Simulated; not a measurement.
Reaction (ligand exchange at a B–C bond): `BC=NB` + `OB[SiH2][AlH2]` → `BOB[SiH2][AlH2]` + `BN=C`

Isolated molecules relaxed with PBE0-D4/def2-TZVP; ΔE leaves out vibrations. CCSD(T)/CBS is the MP2 limit (def2-TZVPP, def2-QZVPP) plus CCSD(T) − MP2 in def2-TZVPP, frozen cores. Functionals use def2-TZVPP. B3LYP here is the variant with VWN-RPA as its local correlation; programs differ in this. HSE06 is defined as in plane-wave codes. Each species was taken in one conformer, which may not be the lowest.

```json
{"level": "LDA (SPW92)", "ΔE (kcal/mol)": "-27.4", "difference from CCSD(T)/CBS": "-1.7"}
{"level": "revPBE-D4", "ΔE (kcal/mol)": "-24.9", "difference from CCSD(T)/CBS": "0.8"}
{"level": "BLYP-D4", "ΔE (kcal/mol)": "-27.3", "difference from CCSD(T)/CBS": "-1.6"}
{"level": "r2SCAN-D4", "ΔE (kcal/mol)": "-26.5", "difference from CCSD(T)/CBS": "-0.8"}
{"level": "B97M-V", "ΔE (kcal/mol)": "-26.3", "difference from CCSD(T)/CBS": "-0.6"}
{"level": "PBE0-D4", "ΔE (kcal/mol)": "-25.8", "difference from CCSD(T)/CBS": "-0.1"}
{"level": "B3LYP-D4", "ΔE (kcal/mol)": "-27.5", "difference from CCSD(T)/CBS": "-1.8"}
{"level": "r2SCANh-D4", "ΔE (kcal/mol)": "-26.6", "difference from CCSD(T)/CBS": "-0.9"}
{"level": "r2SCAN0-D4", "ΔE (kcal/mol)": "-26.7", "difference from CCSD(T)/CBS": "-1.0"}
{"level": "HSE06-D4", "ΔE (kcal/mol)": "-25.8", "difference from CCSD(T)/CBS": "-0.1"}
{"level": "BHLYP-D4", "ΔE (kcal/mol)": "-27.9", "difference from CCSD(T)/CBS": "-2.2"}
{"level": "CAM-B3LYP-D4", "ΔE (kcal/mol)": "-28.1", "difference from CCSD(T)/CBS": "-2.4"}
{"level": "ωB97X-V", "ΔE (kcal/mol)": "-26.1", "difference from CCSD(T)/CBS": "-0.4"}
{"level": "ωB97M-V", "ΔE (kcal/mol)": "-26.3", "difference from CCSD(T)/CBS": "-0.6"}
{"level": "B2PLYP", "ΔE (kcal/mol)": "-26.9", "difference from CCSD(T)/CBS": "-1.2"}
{"level": "PBE-QIDH", "ΔE (kcal/mol)": "-25.8", "difference from CCSD(T)/CBS": "-0.1"}
{"level": "PBE", "ΔE (kcal/mol)": "-25.7", "difference from CCSD(T)/CBS": "0.0"}
{"level": "revPBE", "ΔE (kcal/mol)": "-25.2", "difference from CCSD(T)/CBS": "0.5"}
{"level": "BLYP", "ΔE (kcal/mol)": "-27.4", "difference from CCSD(T)/CBS": "-1.7"}
{"level": "r2SCAN", "ΔE (kcal/mol)": "-26.5", "difference from CCSD(T)/CBS": "-0.8"}
{"level": "PBE0", "ΔE (kcal/mol)": "-25.8", "difference from CCSD(T)/CBS": "-0.1"}
{"level": "r2SCANh", "ΔE (kcal/mol)": "-26.5", "difference from CCSD(T)/CBS": "-0.8"}
{"level": "r2SCAN0", "ΔE (kcal/mol)": "-26.6", "difference from CCSD(T)/CBS": "-0.9"}
{"level": "HSE06", "ΔE (kcal/mol)": "-25.8", "difference from CCSD(T)/CBS": "-0.1"}
{"level": "BHLYP", "ΔE (kcal/mol)": "-27.9", "difference from CCSD(T)/CBS": "-2.2"}
{"level": "LC-ωPBE", "ΔE (kcal/mol)": "-26.5", "difference from CCSD(T)/CBS": "-0.8"}
{"level": "RPA@PBE/def2-TZVPP", "ΔE (kcal/mol)": "-24.5", "difference from CCSD(T)/CBS": "1.2"}
{"level": "HF/def2-SVP", "ΔE (kcal/mol)": "-29.4", "difference from CCSD(T)/CBS": "-3.7"}
{"level": "MP2/def2-SVP", "ΔE (kcal/mol)": "-28.4", "difference from CCSD(T)/CBS": "-2.7"}
{"level": "CCSD/def2-SVP", "ΔE (kcal/mol)": "-28.4", "difference from CCSD(T)/CBS": "-2.7"}
{"level": "CCSD(T)/def2-SVP", "ΔE (kcal/mol)": "-28.3", "difference from CCSD(T)/CBS": "-2.6"}
{"level": "MP2/def2-TZVPP", "ΔE (kcal/mol)": "-25.6", "difference from CCSD(T)/CBS": "0.1"}
{"level": "SCS-MP2/def2-TZVPP", "ΔE (kcal/mol)": "-25.8", "difference from CCSD(T)/CBS": "-0.1"}
{"level": "CCSD/def2-TZVPP", "ΔE (kcal/mol)": "-25.7", "difference from CCSD(T)/CBS": "0.0"}
{"level": "CCSD(T)/def2-TZVPP", "ΔE (kcal/mol)": "-25.4", "difference from CCSD(T)/CBS": "0.3"}
{"level": "HF/def2-QZVPP", "ΔE (kcal/mol)": "-28.3", "difference from CCSD(T)/CBS": "-2.6"}
{"level": "MP2/def2-QZVPP", "ΔE (kcal/mol)": "-25.9", "difference from CCSD(T)/CBS": "-0.2"}
{"level": "SCS-MP2/def2-QZVPP", "ΔE (kcal/mol)": "-26.1", "difference from CCSD(T)/CBS": "-0.4"}
{"level": "HF/CBS(def2)", "ΔE (kcal/mol)": "-28.4", "difference from CCSD(T)/CBS": "-2.7"}
{"level": "MP2/CBS(def2)", "ΔE (kcal/mol)": "-25.9", "difference from CCSD(T)/CBS": "-0.2"}
{"level": "CCSD(T)/CBS", "ΔE (kcal/mol)": "-25.7", "difference from CCSD(T)/CBS": "0"}
```

Largest T1 diagnostic among the species: 0.017.

In def2-TZVPP, CCSD(T) changes the Hartree–Fock value by +2.6 kcal/mol (the triples alone add +0.3 kcal/mol) and MP2 changes it by +2.4 kcal/mol. At CCSD(T), def2-SVP lies −2.6 kcal/mol from the extrapolated value and def2-TZVPP +0.3 kcal/mol. Leaving LDA and LC-ωPBE aside and taking each functional with its dispersion term where it has one, the values spread over 3.2 kcal/mol, from CAM-B3LYP-D4 to revPBE-D4. LDA lies −1.7 kcal/mol from PBE without D4.

CCSD(T)/CBS has its own doubt, a few kJ/mol and more with outer-core shells, so smaller differences from it don't rank the levels.

Wall times of runs on species here (7 to 12 atoms): revPBE-D4/def2-TZVPP single point (4 runs), 1 to 1.7 s each; PBE0-D4/def2-TZVPP single point (4 runs), 1.2 to 2.8 s each; CAM-B3LYP-D4/def2-TZVPP single point (4 runs), 1.5 to 3 s each; r2SCAN-D4/def2-TZVPP single point (4 runs), 2.1 to 4.5 s each; wB97M-V/def2-TZVPP single point (4 runs), 5.5 to 11 s each; PBE0-D4/def2-TZVP vibrational analysis (4 runs), 40 s to 2.3 min each. They ran on 2 to 4 threads of various AMD EPYC and Arm Neoverse processors (where recorded). Some hosts were shared, so the times are rough. The program was a development build.
